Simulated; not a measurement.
Coulomb parameter of the 6d shell of the hassium ion Hs2+ in the model configuration [Rn] 5f14 6d5 7s1, as a second difference U = [E(n + 1) + E(n - 1) - 2 E(n)] / (1)^2 with all orbitals relaxed. "Bare": the charge of the atom changes with n. "Screened": the 7s shell takes up the change at fixed total charge, which measures U(6d,6d) + U(7s,7s) - 2 U(6d,7s). Calculated with a radial shooting solver on a logarithmic mesh with Libxc functionals: Dirac Kohn-Sham, PBEsol, spin-unpolarised, spherical densities, finite nucleus; open shells are shared between the two j in proportion to 2j + 1; Fermi nuclear charge, rms radius 5.97 fm (estimated from 0.836 A^(1/3) + 0.57 fm).

case,configuration,E - E(n) (eV)
start,[Rn] 5f14 6d5 7s1,0.000
bare +1,[Rn] 5f14 6d6 7s1,-18.037
bare -1,[Rn] 5f14 6d4 7s1,28.515
screened +1,[Rn] 5f14 6d6,0.952
screened -1,[Rn] 5f14 6d4 7s2,-0.510

U(bare) = 10.478 eV, U(screened by 7s) = 0.442 eV.

Run times: 5 timed runs behind this needed 0.19 to 0.2 s of wall time each (median 0.2 s), on one thread (processor not recorded).
